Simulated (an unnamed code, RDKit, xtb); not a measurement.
Species: (2S)-2-chlorohexane, C6H13Cl, charge 0, multiplicity 1. SMILES: CCCC[C@H](C)Cl

Atoms: C1, C2, C3, C4, C5, C6, Cl7, H8, H9, H10, H11, H12, H13, H14, H15, H16, H17, H18, H19, H20. Bonds: C1-C2, C1-H8, C1-H9, C1-H10, C2-C3, C2-H11, C2-H12, C3-C4, C3-H13, C3-H14, C4-C5, C4-H15, C4-H16, C5-C6, C5-Cl7, C5-H17, C6-H18, C6-H19, C6-H20.

Optimised bond lengths (Å) and angles (degrees) at several levels: GFN-FF with xtb; MMFF94 with RDKit; UFF with RDKit; GFN1-xTB with xtb; GFN2-xTB with xtb; B3LYP-D3(BJ)/def2-TZVP with the unnamed code.

| coordinate | GFN-FF | MMFF94 | UFF | GFN1-xTB | GFN2-xTB | B3LYP-D3(BJ)/def2-TZVP |
|---|---|---|---|---|---|---|
| C1-C2 | 1.520 | 1.520 | 1.526 | 1.528 | … | 1.526 |
| C1-H8 | 1.092 | 1.095 | 1.111 | 1.091 | … | 1.093 |
| C1-H9 | 1.092 | 1.095 | 1.111 | 1.091 | … | 1.092 |
| C1-H10 | 1.092 | 1.094 | 1.110 | 1.090 | … | 1.091 |
| C2-C3 | 1.529 | 1.530 | 1.533 | 1.531 | … | 1.527 |
| C2-H11 | 1.098 | 1.096 | 1.112 | 1.095 | … | 1.095 |
| C3-C4 | 1.527 | 1.533 | 1.536 | 1.532 | … | 1.524 |
| C3-H14 | 1.097 | 1.097 | 1.112 | 1.096 | … | 1.096 |
| C2-C1-H8 | 111.2 | 111.0 | 110.3 | 110.5 | … | 111.1 |
| C2-C1-H9 | 111.2 | 111.0 | 110.3 | 110.5 | … | 111.0 |

### Question
What belongs in the gaps?

### Answer

- C1-C2, GFN2-xTB: 1.524
- C1-H8, GFN2-xTB: 1.088
- C1-H9, GFN2-xTB: 1.088
- C1-H10, GFN2-xTB: 1.087
- C2-C3, GFN2-xTB: 1.527
- C2-H11, GFN2-xTB: 1.093
- C3-C4, GFN2-xTB: 1.527
- C3-H14, GFN2-xTB: 1.093
- C2-C1-H8, GFN2-xTB: 110.5
- C2-C1-H9, GFN2-xTB: 110.5
